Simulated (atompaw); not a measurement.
copper PAW (atompaw): all-electron and pseudo phase curves

copper, PAW, made with atompaw 4.2.0.5 (PBE, scalar-relativistic). Core [Ar], reference 3d9 4s0 4p0 (charge +2). Waves: 4s (bound, empty): rc 2.15 bohr; 4s channel at 0.55 Ry: rc 2.15 bohr; 4p (bound, empty): rc 2.15 bohr; 4p channel at 2.05 Ry: rc 1.90 bohr; 3d (bound): rc 1.65 bohr; 3d channel at -0.4 Ry: rc 1.65 bohr. Local part: bessel scheme, radius 1.85 bohr. Core correction: smooth core density matched at 1.20 bohr. Augmentation charge: besselshape compensation charge, radius 1.90 bohr; PAW radius 2.15 bohr; waves and projectors: custom polynom2 7 10 vanderbiltortho.

The phase is arctan(r·u′/u) with u = r·R(r), unwrapped; energies in Ry, scanned from -4 to 5 Ry. A pole is an energy at which the radial function vanishes at the test radius. The pseudo phase is shifted by a multiple of π to meet the all-electron one at the reference energy, and phase errors are pseudo minus all-electron; the curves can meet again beyond the range given. Levels narrower than the energy grid can be missing from the lists of poles.

```
channel  radius (bohr)  reference energy (Ry)  poles, all-electron  poles, pseudo  unbroken range about the reference energy with phases within 0.05 rad  phase error 1 Ry above the reference energy (rad)
      s           2.16                  -1.64                 1.13           1.13                                                              below 4.6                                             -0.000
      p           2.16                  -1.13                 2.45           2.45                                                        the whole range                                             -0.001
      d           2.16                  -2.18          -2.01, 4.67    -2.01, 4.79                                                        the whole range                                             +0.000
```

Phases in the s channel:

```json
{"E (Ry)": "-4.00", "all-electron": "1.198", "pseudo": "1.197"}
{"E (Ry)": "-3.76", "all-electron": "1.168", "pseudo": "1.167"}
{"E (Ry)": "-3.52", "all-electron": "1.131", "pseudo": "1.130"}
{"E (Ry)": "-3.28", "all-electron": "1.083", "pseudo": "1.083"}
{"E (Ry)": "-3.04", "all-electron": "1.022", "pseudo": "1.021"}
{"E (Ry)": "-2.80", "all-electron": "0.937", "pseudo": "0.936"}
{"E (Ry)": "-2.56", "all-electron": "0.816", "pseudo": "0.816"}
{"E (Ry)": "-2.32", "all-electron": "0.635", "pseudo": "0.635"}
{"E (Ry)": "-2.08", "all-electron": "0.361", "pseudo": "0.361"}
{"E (Ry)": "-1.84", "all-electron": "-0.025", "pseudo": "-0.025"}
{"E (Ry)": "-1.60", "all-electron": "-0.448", "pseudo": "-0.448"}
{"E (Ry)": "-1.36", "all-electron": "-0.787", "pseudo": "-0.787"}
{"E (Ry)": "-1.12", "all-electron": "-1.017", "pseudo": "-1.017"}
{"E (Ry)": "-0.88", "all-electron": "-1.169", "pseudo": "-1.169"}
{"E (Ry)": "-0.64", "all-electron": "-1.273", "pseudo": "-1.273"}
{"E (Ry)": "-0.40", "all-electron": "-1.348", "pseudo": "-1.348"}
{"E (Ry)": "-0.16", "all-electron": "-1.404", "pseudo": "-1.404"}
{"E (Ry)": "0.08", "all-electron": "-1.448", "pseudo": "-1.448"}
{"E (Ry)": "0.32", "all-electron": "-1.484", "pseudo": "-1.484"}
{"E (Ry)": "0.56", "all-electron": "-1.514", "pseudo": "-1.514"}
{"E (Ry)": "0.80", "all-electron": "-1.540", "pseudo": "-1.540"}
{"E (Ry)": "1.04", "all-electron": "-1.563", "pseudo": "-1.563"}
{"E (Ry)": "1.28", "all-electron": "-1.583", "pseudo": "-1.584"}
{"E (Ry)": "1.52", "all-electron": "-1.602", "pseudo": "-1.603"}
{"E (Ry)": "1.76", "all-electron": "-1.620", "pseudo": "-1.620"}
{"E (Ry)": "2.00", "all-electron": "-1.637", "pseudo": "-1.637"}
{"E (Ry)": "2.24", "all-electron": "-1.653", "pseudo": "-1.654"}
{"E (Ry)": "2.48", "all-electron": "-1.670", "pseudo": "-1.671"}
{"E (Ry)": "2.72", "all-electron": "-1.686", "pseudo": "-1.688"}
{"E (Ry)": "2.96", "all-electron": "-1.704", "pseudo": "-1.706"}
{"E (Ry)": "3.20", "all-electron": "-1.722", "pseudo": "-1.726"}
{"E (Ry)": "3.44", "all-electron": "-1.741", "pseudo": "-1.747"}
{"E (Ry)": "3.68", "all-electron": "-1.762", "pseudo": "-1.771"}
{"E (Ry)": "3.92", "all-electron": "-1.785", "pseudo": "-1.800"}
{"E (Ry)": "4.16", "all-electron": "-1.812", "pseudo": "-1.834"}
{"E (Ry)": "4.40", "all-electron": "-1.843", "pseudo": "-1.878"}
{"E (Ry)": "4.64", "all-electron": "-1.880", "pseudo": "-1.938"}
{"E (Ry)": "4.88", "all-electron": "-1.925", "pseudo": "-2.025"}
```

Timing: the atompaw run behind this needed 2.7 s on one thread (processor not recorded).
